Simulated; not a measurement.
Problem. Bh IV, configuration [Rn] 5f14 6d4 (the NIST ground configuration). All-electron calculation, scalar-relativistic Kohn-Sham, r2SCAN, spin-polarised, spherical densities, finite nucleus; open shells are filled with parallel spins first (spin-orbit coupling, left out, can overturn this in heavy ions); meta-GGA in the generalised Kohn-Sham scheme; Fermi nuclear charge, rms radius 5.97 fm (estimated from 0.836 A^(1/3) + 0.57 fm). Program: a radial shooting solver on a logarithmic mesh with Libxc functionals. Some entries of the table are withheld. Estimate them.

| orbital | occ. | eigenvalue (eV) | <r> (bohr) |
|---|---|---|---|
| 1s down | 1 | -170065.9 | 0.01069 |
| 1s up | 1 | -170065.8 | 0.01069 |
| 2s up | 1 | -33922.88 | 0.04482 |
| 2s down | 1 | -33922.70 | 0.04482 |
| 2p up | 3 | -26293.95 | 0.04411 |
| 2p down | 3 | -26293.80 | 0.04411 |
| 3s up | 1 | -9007.815 | 0.1164 |
| 3s down | 1 | -9007.806 | 0.1164 |
| 3p up | 3 | -6952.267 | 0.1246 |
| 3p down | 3 | -6952.253 | 0.1246 |
| 3d up | 5 | -5575.566 | 0.1146 |
| 3d down | 5 | -5575.478 | 0.1146 |
| 4s up | 1 | -2529.777 | 0.2488 |
| 4s down | 1 | -2529.681 | 0.2488 |
| 4p up | 3 | -1861.780 | 0.2754 |
| 4p down | 3 | -1861.717 | 0.2754 |
| 4d up | 5 | -1334.792 | 0.2845 |
| 4d down | 5 | -1334.698 | 0.2845 |
| 4f up | 7 | -827.5745 | 0.2720 |
| 4f down | 7 | -827.4753 | 0.2720 |
| 5s up | 1 | -643.0149 | 0.4983 |
| 5s down | 1 | -642.6874 | 0.4984 |
| 5p up | 3 | -425.6901 | 0.5704 |
| 5p down | 3 | -425.4387 | 0.5706 |
| 5d up | 5 | -238.1686 | 0.6493 |
| 5d down | 5 | -237.9786 | 0.6492 |
| 6s up | 1 | (1) | 1.060 |
| 6s down | 1 | (2) | 1.050 |
| 6p up | 3 | -74.4176 | (3) |
| 6p down | 3 | -71.7865 | (4) |
| 5f up | 7 | -65.7308 | 0.8314 |
| 5f down | 7 | -65.1775 | 0.8233 |
| 6d up | 4 | -32.2482 | 1.879 |
| 6d down | 0 | -28.0832 | 1.876 |

Solution. 
(1) 6s up eigenvalue (eV): -128.2582
(2) 6s down eigenvalue (eV): -127.1763
(3) 6p up <r> (bohr): 1.329
(4) 6p down <r> (bohr): 1.306

The calculation behind this took 0.3 s of wall time on one thread (processor not recorded).
